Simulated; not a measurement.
Compare A (`C#CBF`) with its isomer B (`FB1C=C1`).

Computed with an electronic-structure code on PBE0-D4/def2-TZVP structures; ΔE is electronic, products minus reactants. CCSD(T)/CBS adds triple-zeta CCSD(T) − MP2 to the extrapolated MP2 energy (def2 sets, frozen cores). Functionals use def2-TZVPP. B3LYP here is the variant with VWN-RPA as its local correlation; programs differ in this.

Q: Which is lower in electronic energy at CCSD(T)/CBS, and by how much? (An estimate is asked.)

A: Computed: A, by 1.8 kJ/mol. So small a gap doesn't settle the order.

Q: Give E(B) − E(A) in kJ/mol with PBE0-D4, r2SCAN-D4, MP2/def2-TZVPP, LDA (SPW92), CCSD(T)/def2-TZVPP, B3LYP-D4, PBE-D4. (Best estimate.)

A: the program gave: PBE0-D4 -28.6, r2SCAN-D4 -17.6, MP2/def2-TZVPP 3.2, LDA (SPW92) -38.2, CCSD(T)/def2-TZVPP 3.7, B3LYP-D4 -1.7, PBE-D4 -19.8. The order is the other way round with PBE0-D4, r2SCAN-D4, LDA (SPW92), B3LYP-D4, PBE-D4.

Q: Does the order hold for the free energy at 298.15 K (harmonic terms from PBE0-D4)? (An estimate is asked.)

A: The calculation gave: Yes: G(B) − G(A) = +12.3 kJ/mol.

Largest T1 diagnostic: 0.015.

From BLYP to BHLYP (50 % exact exchange), in def2-TZVPP and without D4, E(B) − E(A) moves by −17.5 kJ/mol. Leaving LDA and LC-ωPBE aside and taking each functional with its dispersion term where it has one, the values, not all of them listed here, spread over 37.0 kJ/mol, from PBE0-D4 to BLYP-D4. LDA lies −18.9 kJ/mol from PBE without D4.

Wall-clock times of runs on species here (6 atoms): BLYP-D4/def2-TZVPP single point (2 runs), 1.1 s each; PBE0-D4/def2-TZVPP single point (2 runs), 1.3 s each; r2SCAN-D4/def2-TZVPP single point (2 runs), 2 to 2.1 s each; PBE0-D4/def2-TZVP vibrational analysis (2 runs), 27 to 37 s each. They ran on 2 threads of AMD EPYC 7B13 (where recorded). Some hosts were shared, and the program was a development build.
